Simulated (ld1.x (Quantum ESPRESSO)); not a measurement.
# Building the TM semilocal potential for Fm (Z = 100) (PBE, scalar-relativistic).

ld1.x (Quantum ESPRESSO) 7.5 was run on this input:

```
&input
   title='Fm', zed=100., rel=1, dft='PBE', iswitch=3,
   config='[Rn] 5f11 6d1 6f-2 7s1 7p0',
   nld=4, rlderiv=4.75, eminld=-3.0, emaxld=5.0, deld=0.02
 /
 &inputp
   pseudotype=1, tm=.true., lloc=3,
   nlcc=.false.,
   file_pseudopw='Fm.pp', file_wfcaegen='ae.wfc', file_wfcncgen='nc.wfc'
 /
4
7S  1  0   1.00   0.00  2.95  2.95  0.0
7P  2  1   0.00   0.00  4.10  4.10  0.0
6D  3  2   1.00   0.00  3.75  3.75  0.0
6F  4  3  -2.00   0.25  4.40  4.40  0.0
 &test
   configts(1)='6d1 7s1 7p0'
 /
```

Command:

```bash
ld1.x < Fm.in > Fm.out
```

Resulting log (shortened: banner, matrices, multipoles, cross overlaps and the repeated all-electron block are left out):

```
Program LD1 v.7.5
     --------------------------- All-electron run ----------------------------

     Fm
     scalar relativistic calculation

     atomic number is100.00
     dft =PBE   lsd =0 sic =0 latt =0  beta=0.20 tr2=1.0E-14
     Exchange-correlation= PBE
                           (   1   4   3   4   0   0   0)
     mesh =1297 r(mesh) =  98.97129 a.u. xmin = -7.00 dx = 0.01250
     1 Ry =  13.60569312 eV, c = 137.03599908

     n l     nl                  e(Ry)          e(Ha)          e(eV)
     1 0     1S 1( 2.00)    -10510.7601     -5255.3800   -143006.1764
     2 0     2S 1( 2.00)     -2031.5963     -1015.7982    -27641.2762
     2 1     2P 1( 6.00)     -1628.4482      -814.2241    -22156.1663
     3 0     3S 1( 2.00)      -526.7956      -263.3978     -7167.4199
     3 1     3P 1( 6.00)      -417.1560      -208.5780     -5675.6967
     4 0     4S 1( 2.00)      -141.1051       -70.5525     -1919.8325
     4 1     4P 1( 6.00)      -105.4778       -52.7389     -1435.0983
     3 2     3D 1(10.00)      -335.0625      -167.5312     -4558.7570
     5 0     5S 1( 2.00)       -33.0725       -16.5363      -449.9744
     5 1     5P 1( 6.00)       -21.6617       -10.8309      -294.7229
     4 2     4D 1(10.00)       -74.1987       -37.0993     -1009.5243
     6 0     6S 1( 2.00)        -5.2205        -2.6102       -71.0283
     5 2     5D 1(10.00)       -10.9444        -5.4722      -148.9062
     4 3     4F 1(14.00)       -42.5672       -21.2836      -579.1557
     6 1     6P 1( 6.00)        -2.5644        -1.2822       -34.8899
     5 3     5F 1(11.00)        -1.2071        -0.6035       -16.4228
     6 2     6D 1( 1.00)        -0.5577        -0.2788        -7.5873
     7 0     7S 1( 1.00)        -0.7706        -0.3853       -10.4844
     7 1     7P 1( 0.00)        -0.4116        -0.2058        -5.5998

     final scf error:  7.8E-15 reached in  36 iterations

     Etot =  -69466.270051 Ry,  -34733.135026 Ha, -945136.752718 eV

     Ekin =   85379.700307 Ry,   42689.850154 Ha, 1161650.001315 eV
     Encl = -179190.257713 Ry,  -89595.128856 Ha,-2438007.657067 eV
     Eh   =   25445.172068 Ry,   12722.586034 Ha,  346199.202624 eV
     Exc  =   -1100.884715 Ry,    -550.442357 Ha,  -14978.299591 eV

     normalization and overlap integrals

     s(1S/1S) =  1.000000  <r> =   0.0120  <r2> =    0.0002  r(max) =   0.0069
     s(2S/2S) =  1.000000  <r> =   0.0502  <r2> =    0.0030  r(max) =   0.0421
     s(2P/2P) =  1.000000  <r> =   0.0481  <r2> =    0.0028  r(max) =   0.0372
     s(3S/3S) =  1.000000  <r> =   0.1299  <r2> =    0.0194  r(max) =   0.1203
     s(3P/3P) =  1.000000  <r> =   0.1364  <r2> =    0.0216  r(max) =   0.1249
     s(4S/4S) =  1.000000  <r> =   0.2790  <r2> =    0.0878  r(max) =   0.2678
     s(4P/4P) =  1.000000  <r> =   0.3047  <r2> =    0.1054  r(max) =   0.2886
     s(3D/3D) =  1.000000  <r> =   0.1247  <r2> =    0.0181  r(max) =   0.1023
     s(5S/5S) =  1.000000  <r> =   0.5659  <r2> =    0.3579  r(max) =   0.5392
     s(5P/5P) =  1.000000  <r> =   0.6429  <r2> =    0.4637  r(max) =   0.6110
     s(4D/4D) =  1.000000  <r> =   0.3149  <r2> =    0.1139  r(max) =   0.2922
     s(6S/6S) =  1.000000  <r> =   1.2393  <r2> =    1.7166  r(max) =   1.1273
     s(5D/5D) =  1.000000  <r> =   0.7417  <r2> =    0.6245  r(max) =   0.6753
     s(4F/4F) =  1.000000  <r> =   0.3047  <r2> =    0.1078  r(max) =   0.2484
     s(6P/6P) =  1.000000  <r> =   1.5735  <r2> =    2.7924  r(max) =   1.3769
     s(5F/5F) =  1.000000  <r> =   1.0744  <r2> =    1.4126  r(max) =   0.8145
     s(6D/6D) =  1.000000  <r> =   2.7669  <r2> =    9.0777  r(max) =   2.0799
     s(7S/7S) =  1.000000  <r> =   3.3542  <r2> =   12.6394  r(max) =   2.9149
     s(7P/7P) =  1.000000  <r> =   4.7166  <r2> =   25.0059  r(max) =   4.0850

     ------------------------ End of All-electron run ------------------------

     --------------------- Generating NC pseudopotential ---------------------

      Generating local pot.: lloc=3, matching radius rcloc =   4.4000

      Wfc   7S  rcut= 2.915  Using Troullier-Martins method

      Wfc   7P  rcut= 4.136  Using Troullier-Martins method

      Wfc   6D  rcut= 3.743  Using Troullier-Martins method

     ------------------- End of pseudopotential generation -------------------

     Computing logarithmic derivative in   4.77598
     Computing logarithmic derivative in   4.77598
     Computing the partial wave expansion
     R is outside the sphere for l=    0 j= 0.00
     R is outside the sphere for l=    1 j= 0.00
     R is outside the sphere for l=    2 j= 0.00
       no projector for channel:   3

     ---------------------- Testing the pseudopotential ----------------------

     Fm
     scalar relativistic calculation

     atomic number is100.00   valence charge is  3.00
     dft =PBE   lsd =0 sic =0 latt =0  beta=0.20 tr2=1.0E-14
     mesh =1297 r(mesh) =  98.97129 xmin = -7.00 dx = 0.01250

     n l     nl             e AE (Ry)        e PS (Ry)    De AE-PS (Ry)
     3 2     6D   1( 1.00)       -0.55765       -0.55765        0.00000
     1 0     7S   1( 1.00)       -0.77059       -0.77059        0.00000
     2 1     7P   1( 0.00)       -0.41158       -0.41158        0.00000

     eps = 8.9E-15  iter =  7

     Etot =  -69466.270051 Ry,  -34733.135026 Ha, -945136.752718 eV
     Etotps =    -2.310402 Ry,      -1.155201 Ha,     -31.434627 eV

     Ekin =       1.893321 Ry,       0.946661 Ha,      25.759946 eV
     Encl =      -4.388680 Ry,      -2.194340 Ha,     -59.711031 eV
     Ehrt =       1.172924 Ry,       0.586462 Ha,      15.958439 eV
     Ecxc =      -0.661461 Ry,      -0.330730 Ha,      -8.999632 eV
     Epseu=      -0.326507 Ry,      -0.163253 Ha,      -4.442349 eV

     ---------------------- End of pseudopotential test ----------------------
```

Generation and configuration tests took about 2.5 s on one core of a shared server CPU.

Transferability test of the new file with ld1.x, input:

```
&input
   title='Fm', zed=100., rel=1, dft='PBE', iswitch=2,
   config='[Rn] 5f11 6d1 6f-2 7s1 7p0'
 /
 &test
   file_pseudo='Fm.pp', nconf=8,
   configts(1)='6d1 7s1 7p0',
   configts(2)='6d1 7s2 7p0',
   configts(3)='6d1 7s0 7p0',
   configts(4)='6d1 7s1.5 7p0',
   configts(5)='6d0 7s2 7p0',
   configts(6)='6d2 7s0 7p0',
   configts(7)='6d1 7s1 7p1',
   configts(8)='6d0 7s2 7p1'
 /
```

```bash
ld1.x < Fm.test.in > Fm.test.out
```

Pseudopotential blocks of its output, shortened (energy terms left out):

```
     ---------------------- Testing the pseudopotential ----------------------

     n l     nl             e AE (Ry)        e PS (Ry)    De AE-PS (Ry)
     3 2     6D   1( 1.00)       -0.55765       -0.55765        0.00000
     1 0     7S   1( 1.00)       -0.77059       -0.77059        0.00000
     2 1     7P   1( 0.00)       -0.41158       -0.41158        0.00000

     eps = 8.6E-15  iter = 26

     Etot =  -69466.270051 Ry,  -34733.135026 Ha, -945136.752718 eV
     Etotps =    -2.310402 Ry,      -1.155201 Ha,     -31.434626 eV

     ---------------------- End of pseudopotential test ----------------------

          ---------------------- Testing the pseudopotential ----------------------

     n l     nl             e AE (Ry)        e PS (Ry)    De AE-PS (Ry)
     3 2     6D   1( 1.00)       -0.11779       -0.11779        0.00001
     1 0     7S   1( 2.00)       -0.35836       -0.36110        0.00274
     2 1     7P   1( 0.00)       -0.08101       -0.08334        0.00233

     eps = 7.3E-15  iter = 32

     Etot =  -69466.828883 Ry,  -34733.414442 Ha, -945144.356015 eV
     Etotps =    -2.871606 Ry,      -1.435803 Ha,     -39.070188 eV
     dEtot_ae =      -0.558832 Ry
     dEtot_ps =      -0.561203 Ry,   Delta E=       0.002371 Ry

     ---------------------- End of pseudopotential test ----------------------

          ---------------------- Testing the pseudopotential ----------------------

     n l     nl             e AE (Ry)        e PS (Ry)    De AE-PS (Ry)
     3 2     6D   1( 1.00)       -1.07128       -1.05534       -0.01594  !
     1 0     7S   1( 0.00)       -1.23703       -1.20314       -0.03389  !
     2 1     7P   1( 0.00)       -0.79837       -0.77110       -0.02727  !

     eps = 3.5E-15  iter = 17

     Etot =  -69465.271014 Ry,  -34732.635507 Ha, -945123.160123 eV
     Etotps =    -1.322291 Ry,      -0.661145 Ha,     -17.990684 eV
     dEtot_ae =       0.999037 Ry
     dEtot_ps =       0.988112 Ry,   Delta E=       0.010926 Ry

     ---------------------- End of pseudopotential test ----------------------

          ---------------------- Testing the pseudopotential ----------------------

     n l     nl             e AE (Ry)        e PS (Ry)    De AE-PS (Ry)
     3 2     6D   1( 1.00)       -0.32665       -0.32711        0.00046
     1 0     7S   1( 1.50)       -0.55660       -0.55891        0.00231
     2 1     7P   1( 0.00)       -0.23762       -0.23972        0.00209

     eps = 7.2E-15  iter = 25

     Etot =  -69466.601070 Ry,  -34733.300535 Ha, -945141.256458 eV
     Etotps =    -2.642348 Ry,      -1.321174 Ha,     -35.950971 eV
     dEtot_ae =      -0.331019 Ry
     dEtot_ps =      -0.331945 Ry,   Delta E=       0.000926 Ry

     ---------------------- End of pseudopotential test ----------------------

          ---------------------- Testing the pseudopotential ----------------------

     n l     nl             e AE (Ry)        e PS (Ry)    De AE-PS (Ry)
     3 2     6D   1( 0.00)       -0.61479       -0.58736       -0.02743  !
     1 0     7S   1( 2.00)       -0.81279       -0.81200       -0.00079
     2 1     7P   1( 0.00)       -0.43511       -0.43734        0.00223

     eps = 6.7E-16  iter = 14

     Etot =  -69466.475394 Ry,  -34733.237697 Ha, -945139.546540 eV
     Etotps =    -2.526054 Ry,      -1.263027 Ha,     -34.368720 eV
     dEtot_ae =      -0.205342 Ry
     dEtot_ps =      -0.215652 Ry,   Delta E=       0.010310 Ry

     ---------------------- End of pseudopotential test ----------------------

          ---------------------- Testing the pseudopotential ----------------------

     n l     nl             e AE (Ry)        e PS (Ry)    De AE-PS (Ry)
     3 2     6D   1( 2.00)       -0.50926       -0.50871       -0.00055
     1 0     7S   1( 0.00)       -0.73450       -0.72229       -0.01221  !
     2 1     7P   1( 0.00)       -0.39226       -0.38417       -0.00809  !

     eps = 9.2E-15  iter = 16

     Etot =  -69466.051120 Ry,  -34733.025560 Ha, -945133.774000 eV
     Etotps =    -2.097403 Ry,      -1.048701 Ha,     -28.536619 eV
     dEtot_ae =       0.218932 Ry
     dEtot_ps =       0.213000 Ry,   Delta E=       0.005932 Ry

     ---------------------- End of pseudopotential test ----------------------

          ---------------------- Testing the pseudopotential ----------------------

     n l     nl             e AE (Ry)        e PS (Ry)    De AE-PS (Ry)
     3 2     6D   1( 1.00)       -0.21053       -0.20949       -0.00104
     1 0     7S   1( 1.00)       -0.43629       -0.43763        0.00133
     2 1     7P   1( 1.00)       -0.13483       -0.13714        0.00231

     eps = 7.9E-15  iter = 31

     Etot =  -69466.539389 Ry,  -34733.269694 Ha, -945140.417239 eV
     Etotps =    -2.582041 Ry,      -1.291021 Ha,     -35.130464 eV
     dEtot_ae =      -0.269337 Ry
     dEtot_ps =      -0.271639 Ry,   Delta E=       0.002302 Ry

     ---------------------- End of pseudopotential test ----------------------

          ---------------------- Testing the pseudopotential ----------------------

     n l     nl             e AE (Ry)        e PS (Ry)    De AE-PS (Ry)
     3 2     6D   1( 0.00)       -0.24614       -0.22040       -0.02574  !
     1 0     7S   1( 2.00)       -0.46061       -0.45963       -0.00098
     2 1     7P   1( 1.00)       -0.14123       -0.14351        0.00228

     eps = 6.6E-15  iter = 26

     Etot =  -69466.759457 Ry,  -34733.379728 Ha, -945143.411416 eV
     Etotps =    -2.812923 Ry,      -1.406462 Ha,     -38.271773 eV
     dEtot_ae =      -0.489405 Ry
     dEtot_ps =      -0.502521 Ry,   Delta E=       0.013116 Ry

     ---------------------- End of pseudopotential test ----------------------
```
